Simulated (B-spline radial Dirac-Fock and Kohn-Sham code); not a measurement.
Electron momentum distribution of Cm⁵²⁺: Compton profiles

System: the Cm⁵²⁺ ion, configuration [Kr] 4d8.

Calculated with a B-spline atomic structure program, using the impulse approximation on configuration-average Dirac-Fock orbitals. pz is in atomic units of momentum; subshell profiles are per electron, for a selection of subshells; open shells are spread over both j values by their weights.

```
  pz  J total  J 2p3/2   J 4s1/2   J 4p3/2   J 4d5/2
   0    1.649   0.0145    0.0955    0.0655    0.0487
0.64    1.644   0.0145    0.0935    0.0654    0.0487
0.87    1.640   0.0145    0.0918    0.0654    0.0487
 1.2    1.632   0.0145    0.0886    0.0653    0.0487
 1.6    1.618   0.0145    0.0835    0.0651    0.0487
 2.2    1.591   0.0145    0.0742    0.0641    0.0487
   3    1.539   0.0145    0.0599    0.0615    0.0485
 4.1    1.442   0.0145    0.0407    0.0543    0.0475
 5.5    1.281   0.0145    0.0230    0.0407    0.0441
 7.5    1.023   0.0144    0.0131    0.0208    0.0339
  10   0.7487   0.0142    0.0121   0.00832    0.0181
  14   0.4908   0.0136   0.00741   0.00637   0.00465
  19   0.3194   0.0122   0.00194   0.00366   0.00287
  26   0.1794  0.00939   0.00131  0.000756   0.00215
  35  0.09124  0.00586  0.000716  0.000467  0.000788
```

J(0) = 1.649. The 4p3/2 subshell gives the largest part, 16 %.

Mean momentum ⟨p⟩ by subshell (a.u.): 1s1/2 121, 2s1/2 43.0, 2p1/2 55.6, 2p3/2 43.5, 3s1/2 21.4, 3p1/2 25.4, 3p3/2 21.9, 3d3/2 26.1, 3d5/2 25.1, 4s1/2 12.7, 4p1/2 14.2, 4p3/2 12.9, 4d3/2 14.6, 4d5/2 14.2.
